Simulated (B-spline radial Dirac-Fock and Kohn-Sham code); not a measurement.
Th⁶⁺: M4-N67N67 lines in intermediate coupling

System: thorium as Th⁶⁺, configuration 1s2 2s2 2p6 3s2 3p6 3d10 4s2 4p6 4d10 4f14 5s2 5p6 5d10 6s2 6p4.

Model: multi-electron Dirac-Fock with separately optimised hole states, Breit and Lamb-shift corrections added in first order. Program: a radial B-spline solver. The two-hole levels come from diagonalising the Coulomb interaction among the jj configurations; intensities are independent-particle Coulomb rates. Kinetic energies are from the vacuum level. No correlation. Open outer shells are spectators and are not coupled to the holes.

```csv
kinetic energy (eV),J,leading jj holes (weight),leading LS term (weight)
2672.3,0,N6N6 (0.91),¹S0 (0.73)
2684.0,2,N6N6 (0.90),¹D2 (0.49)
2689.0,4,N6N6 (0.99),³H4 (0.64)
2689.3,1,N6N7 (1.00),³P1 (1.00)
2690.7,6,N6N7 (0.96),¹I6 (0.96)
2692.5,2,N6N7 (0.84),³P2 (0.57)
2693.6,0,N7N7 (0.91),³P0 (0.73)
2697.1,3,N6N7 (1.00),³F3 (1.00)
2697.5,4,N6N7 (0.99),³F4 (0.35)
2699.2,5,N6N7 (1.00),³H5 (1.00)
2701.6,2,N7N7 (0.93),¹D2 (0.51)
2706.4,4,N7N7 (1.00),³F4 (0.60)
2707.9,6,N7N7 (0.96),³H6 (0.96)
```

The intensity is shared as follows: 2690.7 eV 50.8 %, 2689.0 eV 20.5 %, 2699.2 eV 11.1 %, 2697.5 eV 7.4 %, 2684.0 eV 4.2 %, 2697.1 eV 2.6 %, 2692.5 eV 1.2 %, 2672.3 eV 0.8 %, 2689.3 eV 0.5 %, 2707.9 eV 0.4 %, 2701.6 eV 0.3 %, 2706.4 eV 0.2 %, 2693.6 eV 0.0 %.

The strongest line, by its leading LS label ¹I6, lies at 2690.7 eV. The mean weight of the leading component is 0.95 in jj and 0.73 in LS coupling, so jj labels describe these levels better.

Run: 81 s of CPU time on 1 thread of Intel(R) Xeon(R) Platinum 8375C CPU @ 2.90GHz (shared host), peak memory 0.62 GiB.

Values without a named source are computed, but for edge energies of neutral atoms, which are taken from tables.
